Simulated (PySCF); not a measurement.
## M06-L on Sg(92+) (seaborgium, charge +92)

Configuration: [Ne] 3s2 3p2, high-spin 3P determinant. Computed with PySCF 2.14 in an uncontracted even-tempered set (16 s from 38 bohr⁻², ratio 2.5; 13 p from 49 bohr⁻², ratio 2.5; 4 d from 180 bohr⁻², ratio 2.7; 4 f from 280 bohr⁻², ratio 2.7), with the spin-free X2C one-electron Hamiltonian (Gaussian nucleus).

- Total energy: -27837.66 hartree
- One-electron energy: -29431.75 hartree
- Hartree (Coulomb) energy: 1875.00 hartree
- Exchange-correlation energy: -280.91 hartree
- ⟨S²⟩: 2.0000
- ⟨L²⟩: 2.000
- Sum of ⟨r⟩: 0.8165 bohr
- Sum of ⟨r²⟩: 0.07809 bohr²
- Traceless quadrupole moment −½Σ⟨3z² − r²⟩ along its main axis: 0.00619 e·bohr²

| shell | electrons | mean orbital energy (hartree) | spread (hartree) | rms radius, mean of both spins (bohr) |
| --- | --- | --- | --- | --- |
| 1s α | 1 | -6423.23342 | 0 | 0.0120 |
| 1s β | 1 | -6422.64555 | 0 | 0.0120 |
| 2s α | 1 | -1549.82615 | 0 | 0.0486 |
| 2s β | 1 | -1549.45813 | 0 | 0.0486 |
| 2p α | 3 | -1298.24935 | 0.19321 | 0.0477 |
| 2p β | 3 | -1297.63310 | 0.65791 | 0.0477 |
| 3s α | 1 | -620.52752 | 0 | 0.119 |
| 3s β | 1 | -618.37425 | 0 | 0.119 |
| 3p α | 2 | -548.92343 | 0 | 0.125 |

Spin-orbit coupling is strong in this species (close to jj coupling), so the high-spin LS determinant is a model state, not a physical level.

Densities and radii are taken from the X2C orbitals without a picture-change correction, which distorts them close to the nucleus.
